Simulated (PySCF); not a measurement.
## $^{29}$Si chemical shifts

Relativity neglected, gas phase, single conformer, one averaged value for each set of equivalent atoms. GFN2-xTB geometry; σ from GIAO-PBE0/pcSseg-1; PySCF 2.14.0 with density-fitted response routines.

Shieldings were converted by a linear fit to measured shifts: $^{29}$Si: δ = 279.94 − 0.822σ (rms 8.9 ppm, 72 shifts, 25.8 ppm with the 6 outliers that the fit left out vs TMS, solution or neat liquid). A few per cent of atoms miss by over 2 rms, more outside the fitted compound classes.

Q: Give the $^{29}$Si shifts of `C=C(C)[Si@@H]1C=C(F)C(Cl)=C1`, `C/C=C\C1=C(F)[SiH2]C=C1Cl`, `C[C@@H]1[C@H]2C[SiH2][C@]1(C)C2`, `O=CCC(=O)[Si@H]1C=CC[SiH2]1`.

A: 
```
                                                               compound                                               environment  δ (ppm)
                                           C=C(C)[Si@@H]1C=C(F)C(Cl)=C1            silicon bonded to 3 C, H, in a 5-membered ring    -37.2
                                              C/C=C\C1=C(F)[SiH2]C=C1Cl          silicon bonded to 2 C, 2 H, in a 5-membered ring    -57.0
                                        C[C@@H]1[C@H]2C[SiH2][C@]1(C)C2          silicon bonded to 2 C, 2 H, in a 5-membered ring    -38.8
[O:1]=[CH:2][CH2:3][C:4](=[O:5])[Si@H:6]1[CH:7]=[CH:8][CH2:9][SiH2:10]1   Si6: silicon bonded to 2 C, Si, H, in a 5-membered ring    -54.0
[O:1]=[CH:2][CH2:3][C:4](=[O:5])[Si@H:6]1[CH:7]=[CH:8][CH2:9][SiH2:10]1  Si10: silicon bonded to C, Si, 2 H, in a 5-membered ring    -68.3
```

Q: Order these by $^{29}$Si shift, lowest first.
A. C[SiH2]C(F)(C=O)C=O
B. CC[Si](F)(C=O)C=O
C. C#C[Si@]1(F)CCC=C(Cl)C1
D. C/C=C/C1=C(F)[SiH2]C=C1Cl

A: D (-58.4 ppm, silicon bonded to 2 C, 2 H, in a 5-membered ring), B (-41.8 ppm, silicon bonded to 3 C, F), A (-26.5 ppm, silicon bonded to 2 C, 2 H), C (-9.1 ppm, silicon bonded to 3 C, F, in a 6-membered ring).

Cost: 8 timed runs behind this (PBE0/pcSseg-1 NMR shielding; inputs of 15 to 22 atoms) took 48 s to 2 min of wall time each (median 81 s), on one thread of Arm Neoverse N1 or Arm Neoverse V2. The hosts were shared with other jobs, which can slow a run.
